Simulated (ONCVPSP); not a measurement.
# Scattering properties, ONCV potential for Sc (Z = 21)

scandium (Sc), optimised norm-conserving Vanderbilt (ONCV), made with ONCVPSP 4.0.1 (LDA (Perdew-Zunger), scalar-relativistic). Core [Ne] 3s2, reference 3p6 3d1 4s2. Waves: 4s: rc 2.55 bohr, ncon 3, nbas 8, qcut 2.8 1/bohr, 1 projector; 3p: rc 1.60 bohr, ncon 3, nbas 6, qcut 7.5 1/bohr, 1 projector; 3d: rc 1.60 bohr, ncon 4, nbas 8, qcut 10.9 1/bohr, local. Local part: the d channel. Core correction: Teter function fitted to the true core (icmod 2), fcfact 0.2.

The phase is arctan(r·R′/R) of the radial function R(r), unwrapped; energies in Ha, scanned from -3 to 5 Ha. A pole is an energy at which the radial function vanishes at the test radius. The pseudo phase is shifted by a multiple of π to meet the all-electron one at the reference energy, and phase errors are pseudo minus all-electron; the curves can meet again beyond the range given. Levels narrower than the energy grid can be missing from the lists of poles.

```csv
channel,radius (bohr),reference energy (Ha),"poles, all-electron","poles, pseudo",unbroken range about the reference energy with phases within 0.05 rad,phase error 1 Ha above the reference energy (rad)
s,2.60,-0.16,"-1.99, 1.36","0.62, 2.10",-1.7 to 0.3,-1.360
p,1.63,-1.23,-0.46,-0.45,below 2.5,+0.003
d,1.63,-0.13,0.85,0.90,below 1.7,+0.015
```

Note: ghosts flagged at negative energy: s at -209.7 eV; no localised positive-energy state flagged. A true bound ghost makes a file unfit for plane-wave use.

Phases in the s channel:

```json
{"E (Ha)": "-2.98", "all-electron": "1.356", "pseudo": "-1.777"}
{"E (Ha)": "-2.76", "all-electron": "1.341", "pseudo": "-1.788"}
{"E (Ha)": "-2.54", "all-electron": "1.319", "pseudo": "-1.801"}
{"E (Ha)": "-2.32", "all-electron": "1.282", "pseudo": "-1.817"}
{"E (Ha)": "-2.10", "all-electron": "1.077", "pseudo": "-1.836"}
{"E (Ha)": "-1.88", "all-electron": "-1.760", "pseudo": "-1.859"}
{"E (Ha)": "-1.66", "all-electron": "-1.840", "pseudo": "-1.889"}
{"E (Ha)": "-1.44", "all-electron": "-1.891", "pseudo": "-1.928"}
{"E (Ha)": "-1.22", "all-electron": "-1.949", "pseudo": "-1.982"}
{"E (Ha)": "-1.00", "all-electron": "-2.030", "pseudo": "-2.061"}
{"E (Ha)": "-0.78", "all-electron": "-2.158", "pseudo": "-2.188"}
{"E (Ha)": "-0.56", "all-electron": "-2.393", "pseudo": "-2.420"}
{"E (Ha)": "-0.34", "all-electron": "-2.870", "pseudo": "-2.883"}
{"E (Ha)": "-0.12", "all-electron": "-3.597", "pseudo": "-3.598"}
{"E (Ha)": "0.10", "all-electron": "-4.104", "pseudo": "-4.127"}
{"E (Ha)": "0.32", "all-electron": "-4.354", "pseudo": "-4.412"}
{"E (Ha)": "0.54", "all-electron": "-4.490", "pseudo": "-4.617"}
{"E (Ha)": "0.76", "all-electron": "-4.575", "pseudo": "-5.051"}
{"E (Ha)": "0.98", "all-electron": "-4.635", "pseudo": "-7.360"}
{"E (Ha)": "1.20", "all-electron": "-4.683", "pseudo": "-7.635"}
{"E (Ha)": "1.42", "all-electron": "-4.723", "pseudo": "-7.725"}
{"E (Ha)": "1.64", "all-electron": "-4.760", "pseudo": "-7.778"}
{"E (Ha)": "1.86", "all-electron": "-4.799", "pseudo": "-7.818"}
{"E (Ha)": "2.08", "all-electron": "-4.842", "pseudo": "-7.851"}
{"E (Ha)": "2.30", "all-electron": "-4.896", "pseudo": "-7.881"}
{"E (Ha)": "2.52", "all-electron": "-4.974", "pseudo": "-7.912"}
{"E (Ha)": "2.74", "all-electron": "-5.106", "pseudo": "-7.944"}
{"E (Ha)": "2.96", "all-electron": "-5.386", "pseudo": "-7.983"}
{"E (Ha)": "3.18", "all-electron": "-6.122", "pseudo": "-8.033"}
{"E (Ha)": "3.40", "all-electron": "-7.025", "pseudo": "-8.108"}
{"E (Ha)": "3.62", "all-electron": "-7.397", "pseudo": "-8.237"}
{"E (Ha)": "3.84", "all-electron": "-7.554", "pseudo": "-8.528"}
{"E (Ha)": "4.06", "all-electron": "-7.639", "pseudo": "-9.338"}
{"E (Ha)": "4.28", "all-electron": "-7.693", "pseudo": "-10.243"}
{"E (Ha)": "4.50", "all-electron": "-7.731", "pseudo": "-10.579"}
{"E (Ha)": "4.72", "all-electron": "-7.759", "pseudo": "-10.720"}
{"E (Ha)": "4.94", "all-electron": "-7.782", "pseudo": "-10.797"}
```

The ONCVPSP run behind this took 1.7 s on one thread (processor not recorded).
